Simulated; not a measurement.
Consider the β-hydride elimination: `C[O][Ga]([F])[SH]` → `[F][GaH][SH]` + `C=O`.

Isolated molecules relaxed with PBE0-D4/def2-TZVP; ΔE leaves out vibrations. CCSD(T)/CBS adds triple-zeta CCSD(T) − MP2 to the extrapolated MP2 energy (def2 sets, frozen cores). This one scheme is used for every species. Functionals use def2-TZVPP. For Ga outer-core shells are correlated without core-valence functions, which leaves a few kJ/mol of doubt a bond. Scalar relativity is left out up to krypton. Each species was taken in one conformer, which may not be the lowest.

`C[O][Ga]([F])[SH]`:

Cartesian coordinates in Å:
```
C -1.101 -0.400 1.117
O -0.659 0.105 -0.127
Ga 1.044 0.169 -0.580
F 2.195 -0.436 0.592
S 1.744 0.946 -2.480
H -0.283 -0.762 1.749
H -1.633 0.387 1.661
H -1.795 -1.228 0.944
H 0.488 1.219 -2.875
```

`[F][GaH][SH]`:

Cartesian coordinates in Å:
```
F -0.547 1.274 -1.108
Ga -0.644 -0.109 -0.031
S 1.292 -0.698 0.788
H -2.027 -0.753 0.227
H 1.926 0.286 0.125
```

`C=O`:

```xyz
4

C     0.004    0.003    0.000
O    -0.926   -0.739    0.113
H     0.894   -0.065    0.657
H     0.029    0.801   -0.769
```

```json
{"level": "LDA (SPW92)", "ΔE (kcal/mol)": "43.6", "difference from CCSD(T)/CBS": "6.5"}
{"level": "revPBE-D4", "ΔE (kcal/mol)": "33.1", "difference from CCSD(T)/CBS": "-4.0"}
{"level": "r2SCAN0-D4", "ΔE (kcal/mol)": "39.4", "difference from CCSD(T)/CBS": "2.3"}
{"level": "CAM-B3LYP-D4", "ΔE (kcal/mol)": "36.8", "difference from CCSD(T)/CBS": "-0.3"}
{"level": "B2PLYP", "ΔE (kcal/mol)": "34.6", "difference from CCSD(T)/CBS": "-2.5"}
{"level": "PBE", "ΔE (kcal/mol)": "33.4", "difference from CCSD(T)/CBS": "-3.7"}
{"level": "BLYP", "ΔE (kcal/mol)": "28.1", "difference from CCSD(T)/CBS": "-9.0"}
{"level": "r2SCAN0", "ΔE (kcal/mol)": "38.8", "difference from CCSD(T)/CBS": "1.7"}
{"level": "CCSD(T)/def2-SVP", "ΔE (kcal/mol)": "33.9", "difference from CCSD(T)/CBS": "-3.2"}
{"level": "HF/def2-QZVPP", "ΔE (kcal/mol)": "31.1", "difference from CCSD(T)/CBS": "-6.0"}
{"level": "CCSD(T)/CBS", "ΔE (kcal/mol)": "37.1", "difference from CCSD(T)/CBS": "0"}
```

Largest T1 diagnostic among the species: 0.015.

In def2-TZVPP, CCSD(T) changes the Hartree–Fock value by +5.3 kcal/mol (the triples alone add +0.1 kcal/mol) and MP2 changes it by +7.7 kcal/mol. From PBE to PBE0 (25 % exact exchange), in def2-TZVPP and without D4, ΔE moves by +2.9 kcal/mol.

CCSD(T)/CBS has its own doubt, a few kJ/mol and more with outer-core shells, so smaller differences from it don't rank the levels.

Wall times of runs on species here (4 to 9 atoms): revPBE-D4/def2-TZVPP single point (3 runs), 0.35 to 2.7 s each on 2 threads; PBE0-D4/def2-TZVPP single point (3 runs), 0.35 to 4.6 s each on 2 threads; B3LYP-D4/def2-TZVPP single point (3 runs), 0.5 to 6.5 s each on 2 threads; CAM-B3LYP-D4/def2-TZVPP single point (3 runs), 0.4 to 5.5 s each on 2 threads; CCSD(T)/def2-QZVPP single point (2 runs), 7 to 17 s each on 2 threads, plus one NVIDIA H100 GPU for one of the runs; PBE0-D4/def2-TZVP vibrational analysis (3 runs), 4 to 81 s each on 2 threads, plus one NVIDIA H100 GPU for one of the runs. The processor was AMD EPYC 7R13 (where recorded). Some hosts and some GPUs were shared with other jobs. The program was a development build.
